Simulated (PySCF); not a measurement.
PySCF input (TPSSh/def2-TZVPD):

```python
from pyscf import gto, scf, dft

mol = gto.M(
    atom='''
    Se    0.00065560    0.02646256   -0.06067825
    H    -1.07638699   -0.86807534    0.42835260
    H     1.06782330   -0.86656701    0.45217774
    H    -0.01372686    0.83491536    1.18253017
    ''',
    basis='def2-tzvpd',
    charge=1,
    spin=0,
    verbose=4,
)

mf = dft.RKS(mol, xc='tpssh').density_fit(auxbasis='def2-universal-jkfit')
mf.grids.level = 3
mf.conv_tol = 1e-9
mf.max_cycle = 100
mf.max_memory = 1500
mf.kernel()
if not mf.converged:
    mf = mf.newton()
    mf.kernel(mf.make_rdm1())
mf.analyze()
```

Output:

```
PySCF version 2.14.0

[INPUT] verbose = 4
[INPUT] num. atoms = 4
[INPUT] num. electrons = 36
[INPUT] charge = 1
[INPUT] spin (= nelec alpha-beta = 2S) = 0
[INPUT] symmetry False subgroup None
[INPUT] Mole.unit = angstrom
[INPUT] Symbol           X                Y                Z      unit          X                Y                Z       unit  Magmom
[INPUT]  1 Se     0.000655600000   0.026462560000  -0.060678250000 AA    0.001238904447   0.050006990955  -0.114665274218 Bohr   0.0
[INPUT]  2 H     -1.076386990000  -0.868075340000   0.428352600000 AA   -2.034076615145  -1.640424648089   0.809469098745 Bohr   0.0
[INPUT]  3 H      1.067823300000  -0.866567010000   0.452177740000 AA    2.017893586429  -1.637574317483   0.854492088225 Bohr   0.0
[INPUT]  4 H     -0.013726860000   0.834915360000   1.182530170000 AA   -0.025940005950   1.577761367593   2.234658155335 Bohr   0.0

nuclear repulsion = 37.1362092285216
number of shells = 34
number of NR pGTOs = 145
number of NR cGTOs = 84
basis = def2-tzvpd
ecp = {}

******** <class 'pyscf.df.df_jk.DFRKS'> ********
method = DFRKS
initial guess = minao
damping factor = 0
level_shift factor = 0
DIIS = <class 'pyscf.scf.diis.CDIIS'>
diis_start_cycle = 1
diis_space = 8
diis_damp = 0
SCF conv_tol = 1e-09
SCF conv_tol_grad = None
SCF max_cycles = 100
direct_scf = False
XC library pyscf.dft.libxc version 7.1.2
    S. Lehtola, C. Steigemann, M. J. T. Oliveira, and M. A. L. Marques,  SoftwareX 7, 1–5 (2018)
XC functionals = tpssh
    V. N. Staroverov, G. E. Scuseria, J. Tao, and J. P. Perdew,  J. Chem. Phys. 119, 12129 (2003)
radial grids:
    Treutler-Ahlrichs [JCP 102, 346 (1995); DOI:10.1063/1.469408] (M4) radial grids

becke partition: Becke, JCP 88, 2547 (1988); DOI:10.1063/1.454033
pruning grids: <function nwchem_prune>
grids dens level: 3
symmetrized grids: False
atomic radii adjust function: <function treutler_atomic_radii_adjust>
small_rho_cutoff = 0
Set gradient conv threshold to 3.16228e-05
Initial guess from minao.
tot grids = 49848
******** <class 'pyscf.df.df.DF'> ********
auxbasis = def2-universal-jkfit
init E= -2402.36082353695
  HOMO = -0.356292295629397  LUMO = -0.0491056336632142  gap/eV = 8.35897
cycle= 1 E= -2402.94497472719  delta_E= -0.584  |g|= 0.454  |ddm|= 1.39
  HOMO = -0.65589659966904  LUMO = -0.30963226267767  gap/eV = 9.42233
cycle= 2 E= -2402.95177944818  delta_E= -0.0068  |g|= 0.449  |ddm|= 0.548
  HOMO = -0.619423733719207  LUMO = -0.283159328289158  gap/eV = 9.15022
cycle= 3 E= -2402.96895260239  delta_E= -0.0172  |g|= 0.0222  |ddm|= 0.263
  HOMO = -0.616702757896388  LUMO = -0.278329423165603  gap/eV = 9.20761
cycle= 4 E= -2402.96907111021  delta_E= -0.000119  |g|= 0.0109  |ddm|= 0.0265
  HOMO = -0.614721569757092  LUMO = -0.277230764323371  gap/eV = 9.18359
cycle= 5 E= -2402.96911031151  delta_E= -3.92e-05  |g|= 0.00123  |ddm|= 0.00971
  HOMO = -0.615058151302211  LUMO = -0.277463988472943  gap/eV = 9.18641
cycle= 6 E= -2402.96911069985  delta_E= -3.88e-07  |g|= 0.000265  |ddm|= 0.00164
  HOMO = -0.615005605500785  LUMO = -0.277429903212504  gap/eV = 9.18590
cycle= 7 E= -2402.96911072092  delta_E= -2.11e-08  |g|= 1.86e-05  |ddm|= 0.000334
  HOMO = -0.615010367691464  LUMO = -0.277432150008285  gap/eV = 9.18597
cycle= 8 E= -2402.96911072103  delta_E= -1.07e-10  |g|= 1.16e-06  |ddm|= 2.23e-05
  HOMO = -0.615010410338079  LUMO = -0.277432193462986  gap/eV = 9.18597
Extra cycle  E= -2402.96911072102  delta_E= 8.64e-12  |g|= 1.03e-06  |ddm|= 1.77e-06
converged SCF energy = -2402.96911072102
**** SCF Summaries ****
Total Energy =                       -2402.969110721023299
Nuclear Repulsion Energy =              37.136209228521608
One-electron Energy =                -3406.873676127805084
Two-electron Energy =                  966.768356178259978
Two-electron Coulomb Energy =         1054.651816467603339
DFT Exchange-Correlation Energy =      -87.883460289343375
HOMO-LUMO gap [eV] =                     9.185971171331429
**** MO energy ****
MO #1   energy= -453.941643242222  occ= 2
MO #2   energy= -58.1942980566509  occ= 2
MO #3   energy= -52.2168490190032  occ= 2
MO #4   energy= -52.2168489763853  occ= 2
MO #5   energy= -52.2151552673929  occ= 2
MO #6   energy= -8.0815765888492   occ= 2
MO #7   energy= -6.01650923066635  occ= 2
MO #8   energy= -6.01650905967109  occ= 2
MO #9   energy= -6.01099398077713  occ= 2
MO #10  energy= -2.38016931762941  occ= 2
MO #11  energy= -2.38016907925616  occ= 2
MO #12  energy= -2.37607945122186  occ= 2
MO #13  energy= -2.37607910352283  occ= 2
MO #14  energy= -2.37416664148704  occ= 2
MO #15  energy= -1.02299679087117  occ= 2
MO #16  energy= -0.695960621000076 occ= 2
MO #17  energy= -0.695960483869864 occ= 2
MO #18  energy= -0.615010410338079 occ= 2
MO #19  energy= -0.277432193462986 occ= 0
MO #20  energy= -0.277432043305464 occ= 0
MO #21  energy= -0.234503732590062 occ= 0
MO #22  energy= -0.131419873601038 occ= 0
MO #23  energy= -0.1304781749233   occ= 0
MO #24  energy= -0.130477812432091 occ= 0
MO #25  energy= -0.116169243956841 occ= 0
MO #26  energy= -0.11616914395919  occ= 0
MO #27  energy= -0.105159492161598 occ= 0
MO #28  energy= -0.0459565423405541 occ= 0
MO #29  energy= -0.00049811699380965 occ= 0
MO #30  energy= -0.000498098370107861 occ= 0
MO #31  energy= 0.0293781728984763 occ= 0
MO #32  energy= 0.0293782432970611 occ= 0
MO #33  energy= 0.0483931496347552 occ= 0
MO #34  energy= 0.0586506799457096 occ= 0
MO #35  energy= 0.0586507746044511 occ= 0
MO #36  energy= 0.0653401180517088 occ= 0
MO #37  energy= 0.065502232716699  occ= 0
MO #38  energy= 0.0655023821520882 occ= 0
MO #39  energy= 0.0686411922860494 occ= 0
MO #40  energy= 0.129857217601003  occ= 0
MO #41  energy= 0.137848397506882  occ= 0
MO #42  energy= 0.137848597550692  occ= 0
MO #43  energy= 0.251891051710728  occ= 0
MO #44  energy= 0.278232638775525  occ= 0
MO #45  energy= 0.27823348490455   occ= 0
MO #46  energy= 0.289939918049428  occ= 0
MO #47  energy= 0.336704661916325  occ= 0
MO #48  energy= 0.336704725907968  occ= 0
MO #49  energy= 0.394279206114225  occ= 0
MO #50  energy= 0.394281185011762  occ= 0
MO #51  energy= 0.697290260053971  occ= 0
MO #52  energy= 0.899222688477834  occ= 0
MO #53  energy= 0.919254638900654  occ= 0
MO #54  energy= 0.919254884819132  occ= 0
MO #55  energy= 0.988617731729724  occ= 0
MO #56  energy= 0.988618684065807  occ= 0
MO #57  energy= 0.99757442018241   occ= 0
MO #58  energy= 0.9982916329469    occ= 0
MO #59  energy= 1.01946419098961   occ= 0
MO #60  energy= 1.01946508791797   occ= 0
MO #61  energy= 1.06695267540047   occ= 0
MO #62  energy= 1.16937644825302   occ= 0
MO #63  energy= 1.16937765374955   occ= 0
MO #64  energy= 1.34279489617248   occ= 0
MO #65  energy= 1.39575264911454   occ= 0
MO #66  energy= 1.39575543431827   occ= 0
MO #67  energy= 1.56090153296194   occ= 0
MO #68  energy= 1.56164941750125   occ= 0
MO #69  energy= 1.56165079719128   occ= 0
MO #70  energy= 1.73801916884929   occ= 0
MO #71  energy= 1.81521602360758   occ= 0
MO #72  energy= 1.81521847741198   occ= 0
MO #73  energy= 2.15384979624579   occ= 0
MO #74  energy= 2.40983004734323   occ= 0
MO #75  energy= 2.40983042807595   occ= 0
MO #76  energy= 2.66414823732197   occ= 0
MO #77  energy= 2.66415012628564   occ= 0
MO #78  energy= 2.67391438976166   occ= 0
MO #79  energy= 3.25752449278012   occ= 0
MO #80  energy= 3.25752464006113   occ= 0
MO #81  energy= 3.27252933760613   occ= 0
MO #82  energy= 3.66451557274819   occ= 0
MO #83  energy= 3.66451890312396   occ= 0
MO #84  energy= 6.55452955479247   occ= 0
 ** Mulliken pop on meta-lowdin orthogonal AOs  **
 ** Mulliken pop  **
pop of  0 Se 1s           1.99997
pop of  0 Se 2s           1.99963
pop of  0 Se 3s           1.99876
pop of  0 Se 4s           1.67901
pop of  0 Se 5s           0.00156
pop of  0 Se 6s           0.00192
pop of  0 Se 7s           0.00049
pop of  0 Se 2px          1.99998
pop of  0 Se 2py          1.99998
pop of  0 Se 2pz          1.99998
pop of  0 Se 3px          1.99978
pop of  0 Se 3py          1.99979
pop of  0 Se 3pz          1.99981
pop of  0 Se 4px          1.07727
pop of  0 Se 4py          1.14593
pop of  0 Se 4pz          1.43846
pop of  0 Se 5px          0.02299
pop of  0 Se 5py          0.02134
pop of  0 Se 5pz          0.01428
pop of  0 Se 6px          0.00025
pop of  0 Se 6py          0.00025
pop of  0 Se 6pz          0.00022
pop of  0 Se 7px          0.00022
pop of  0 Se 7py          0.00021
pop of  0 Se 7pz          0.00016
pop of  0 Se 3dxy         1.99974
pop of  0 Se 3dyz         1.99977
pop of  0 Se 3dz^2        1.99980
pop of  0 Se 3dxz         1.99981
pop of  0 Se 3dx2-y2      1.99981
pop of  0 Se 4dxy         0.00745
pop of  0 Se 4dyz         0.00914
pop of  0 Se 4dz^2        0.00717
pop of  0 Se 4dxz         0.00579
pop of  0 Se 4dx2-y2      0.00024
pop of  0 Se 5dxy         0.00072
pop of  0 Se 5dyz         0.00053
pop of  0 Se 5dz^2        0.00044
pop of  0 Se 5dxz         0.00004
pop of  0 Se 5dx2-y2      0.00028
pop of  0 Se 6dxy         0.00014
pop of  0 Se 6dyz         0.00009
pop of  0 Se 6dz^2        0.00007
pop of  0 Se 6dxz         0.00001
pop of  0 Se 6dx2-y2      0.00004
pop of  0 Se 7dxy         0.00001
pop of  0 Se 7dyz         0.00001
pop of  0 Se 7dz^2        0.00001
pop of  0 Se 7dxz         0.00000
pop of  0 Se 7dx2-y2      0.00000
pop of  0 Se 4f-3         0.00085
pop of  0 Se 4f-2         0.00015
pop of  0 Se 4f-1         0.00088
pop of  0 Se 4f+0         0.00029
pop of  0 Se 4f+1         0.00003
pop of  0 Se 4f+2         0.00010
pop of  0 Se 4f+3         0.00005
pop of  1 H 1s            0.83054
pop of  1 H 2s            0.01246
pop of  1 H 3s            0.00139
pop of  1 H 2px           0.00399
pop of  1 H 2py           0.00221
pop of  1 H 2pz           0.00032
pop of  1 H 3px           0.00073
pop of  1 H 3py           0.00140
pop of  1 H 3pz           0.00172
pop of  2 H 1s            0.83054
pop of  2 H 2s            0.01246
pop of  2 H 3s            0.00139
pop of  2 H 2px           0.00396
pop of  2 H 2py           0.00221
pop of  2 H 2pz           0.00036
pop of  2 H 3px           0.00073
pop of  2 H 3py           0.00140
pop of  2 H 3pz           0.00172
pop of  3 H 1s            0.83054
pop of  3 H 2s            0.01246
pop of  3 H 3s            0.00139
pop of  3 H 2px           0.00016
pop of  3 H 2py           0.00293
pop of  3 H 2pz           0.00344
pop of  3 H 3px           0.00199
pop of  3 H 3py           0.00085
pop of  3 H 3pz           0.00101
 ** Mulliken atomic charges  **
charge of    0Se =      0.56432
charge of    1H =      0.14523
charge of    2H =      0.14523
charge of    3H =      0.14523

WARN: System has nonzero charge 1; the dipole moment is origin-dependent.
Location of origin: [0. 0. 0.]

Dipole moment(X, Y, Z, Debye): -0.01489, -0.60119,  1.37852
```
